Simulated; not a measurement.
A short molecular-dynamics run on Cu(CO)(SH) (CHCuOS).

```yaml
crystal:
  periodic: [false, false, false]
  atoms:
    - {symbol: Cu, position_ang: [0.243741, 0.098698, -0.077340]}
    - {symbol: C, position_ang: [0.230138, 0.104461, 1.710582]}
    - {symbol: O, position_ang: [0.207526, 0.102577, 2.851182]}
    - {symbol: S, position_ang: [0.285552, 0.103361, -2.206300]}
    - {symbol: H, position_ang: [-0.966957, -0.409097, -2.278134]}
basis:
  gaussian: {orbitals: "6-31G*"}
hamiltonian: {xc: {name: revPBE}, dispersion: d4}
md: {timestep: 2 fs, n_steps: 15, ensemble: nve, temperature: 300, initial_velocities: maxwell_boltzmann, seed: 328}
scf: {omitted_lower_state_checks: [starts]}
```

```sh
$ dft run in.yaml --threads 4 --pin off --events-out ev --progress --plain --max-ram 3916MiB
```

```
step  time (fs)  potential energy (eV)  kinetic (eV)  T (K)  conserved (eV)
   0        0.0            -58563.9615        0.1163    300     -58563.8452
   1        2.0            -58563.9317        0.0956    247     -58563.8361
   2        4.0            -58563.9951        0.1475    380     -58563.8476
   3        6.0            -58564.0110        0.1614    416     -58563.8495
   4        8.0            -58563.9428        0.1038    268     -58563.8390
   5       10.0            -58563.9332        0.0942    243     -58563.8391
   6       12.0            -58563.9810        0.1317    340     -58563.8492
   7       14.0            -58563.9540        0.1080    278     -58563.8460
   8       16.0            -58563.8969        0.0576    149     -58563.8393
   9       18.0            -58563.9036        0.0603    155     -58563.8433
  10       20.0            -58563.9204        0.0742    191     -58563.8462
  11       22.0            -58563.9045        0.0614    158     -58563.8431
  12       24.0            -58563.8911        0.0487    126     -58563.8424
  13       26.0            -58563.8992        0.0590    152     -58563.8402
  14       28.0            -58563.9534        0.1068    276     -58563.8466
  15       30.0            -58563.9680        0.1194    308     -58563.8486
```

Velocities are drawn at the set temperature; a run this short doesn't reach equilibrium.

The 6-31G sets use Cartesian d functions.

Frames (Å, forces in eV/Å):

```xyz
5
time=0.0 fs
Cu    0.244    0.099   -0.077    0.060    0.031    1.000
C     0.230    0.104    1.711    0.065    0.003   -3.545
O     0.208    0.103    2.851   -0.050   -0.005    2.371
S     0.286    0.103   -2.206    0.154    0.065    0.316
H    -0.967   -0.409   -2.278   -0.229   -0.094   -0.141
5
time=2.0 fs
Cu    0.243    0.096   -0.072    0.048    0.055    0.762
C     0.229    0.111    1.709    0.076   -0.013   -4.094
O     0.211    0.104    2.844   -0.056   -0.008    3.036
S     0.286    0.106   -2.212    1.027    0.416    0.506
H    -0.933   -0.394   -2.313   -1.095   -0.450   -0.210
5
time=4.0 fs
Cu    0.241    0.093   -0.066    0.015    0.065    0.314
C     0.228    0.117    1.694    0.055   -0.043   -1.970
O     0.214    0.106    2.845   -0.029    0.008    1.247
S     0.287    0.109   -2.217    0.670    0.263    0.564
H    -0.940   -0.396   -2.355   -0.711   -0.293   -0.155
5
time=6.0 fs
Cu    0.240    0.090   -0.060   -0.030    0.064   -0.296
C     0.228    0.124    1.673    0.042   -0.089    1.061
O     0.217    0.107    2.848   -0.008    0.047   -1.276
S     0.289    0.112   -2.222   -0.354   -0.165    0.475
H    -0.975   -0.409   -2.404    0.350    0.142    0.036
5
time=8.0 fs
Cu    0.239    0.087   -0.054   -0.068    0.059   -0.905
C     0.227    0.130    1.655    0.048   -0.131    3.169
O     0.220    0.109    2.848   -0.007    0.089   -2.865
S     0.291    0.115   -2.225   -0.917   -0.404    0.400
H    -0.997   -0.417   -2.451    0.944    0.387    0.202
5
time=10.0 fs
Cu    0.238    0.084   -0.048   -0.093    0.059   -1.313
C     0.227    0.136    1.647    0.066   -0.152    3.563
O     0.223    0.110    2.842   -0.020    0.108   -2.932
S     0.292    0.117   -2.229   -0.758   -0.345    0.447
H    -0.982   -0.410   -2.490    0.805    0.329    0.236
5
time=12.0 fs
Cu    0.236    0.081   -0.044   -0.110    0.069   -1.434
C     0.226    0.141    1.651    0.084   -0.141    2.056
O     0.225    0.113    2.828   -0.032    0.090   -1.379
S     0.291    0.119   -2.232    0.095    0.003    0.673
H    -0.936   -0.390   -2.521   -0.036   -0.021    0.085
5
time=14.0 fs
Cu    0.235    0.078   -0.040   -0.128    0.083   -1.372
C     0.226    0.145    1.661    0.092   -0.095   -0.912
O     0.228    0.115    2.811   -0.035    0.030    1.460
S     0.291    0.121   -2.234    1.100    0.417    0.979
H    -0.892   -0.371   -2.548   -1.030   -0.436   -0.155
5
time=16.0 fs
Cu    0.234    0.076   -0.037   -0.155    0.091   -1.344
C     0.227    0.150    1.669    0.090   -0.040   -3.551
O     0.231    0.117    2.798   -0.025   -0.035    4.023
S     0.293    0.124   -2.235    0.979    0.364    0.978
H    -0.888   -0.369   -2.581   -0.888   -0.380   -0.106
5
time=18.0 fs
Cu    0.232    0.073   -0.035   -0.185    0.087   -1.518
C     0.228    0.154    1.665    0.091   -0.042   -3.381
O     0.234    0.119    2.794   -0.021   -0.033    4.005
S     0.295    0.127   -2.234   -0.032   -0.062    0.654
H    -0.917   -0.381   -2.618    0.146    0.050    0.239
5
time=20.0 fs
Cu    0.231    0.070   -0.034   -0.206    0.072   -1.901
C     0.229    0.158    1.650    0.108   -0.110   -0.475
O     0.236    0.122    2.800   -0.033    0.047    1.488
S     0.297    0.130   -2.233   -0.693   -0.344    0.396
H    -0.941   -0.392   -2.646    0.824    0.334    0.493
5
time=22.0 fs
Cu    0.229    0.068   -0.034   -0.209    0.058   -2.301
C     0.230    0.162    1.634    0.127   -0.181    2.622
O     0.239    0.124    2.809   -0.051    0.135   -1.187
S     0.299    0.132   -2.232   -0.649   -0.330    0.370
H    -0.933   -0.389   -2.655    0.782    0.317    0.495
5
time=24.0 fs
Cu    0.227    0.065   -0.035   -0.194    0.062   -2.433
C     0.232    0.165    1.626    0.133   -0.221    4.095
O     0.241    0.127    2.816   -0.060    0.181   -2.493
S     0.299    0.134   -2.230    0.092   -0.019    0.604
H    -0.895   -0.375   -2.645    0.030   -0.003    0.227
5
time=26.0 fs
Cu    0.225    0.062   -0.038   -0.170    0.090   -2.141
C     0.234    0.168    1.631    0.119   -0.232    3.452
O     0.243    0.130    2.817   -0.052    0.173   -2.100
S     0.300    0.136   -2.227    1.090    0.408    0.935
H    -0.856   -0.360   -2.627   -0.987   -0.440   -0.146
5
time=28.0 fs
Cu    0.223    0.060   -0.042   -0.145    0.133   -1.535
C     0.236    0.169    1.648    0.087   -0.213    0.940
O     0.246    0.133    2.812   -0.030    0.118   -0.138
S     0.302    0.139   -2.223    1.073    0.404    0.893
H    -0.855   -0.363   -2.614   -0.985   -0.442   -0.161
5
time=30.0 fs
Cu    0.221    0.058   -0.047   -0.124    0.173   -0.892
C     0.239    0.170    1.667    0.046   -0.179   -2.304
O     0.248    0.137    2.807   -0.002    0.046    2.535
S     0.306    0.142   -2.218    0.040   -0.043    0.496
H    -0.892   -0.382   -2.607    0.040    0.003    0.165
```

Run time 12 s (4 threads of Arm Neoverse V2 on a shared host).
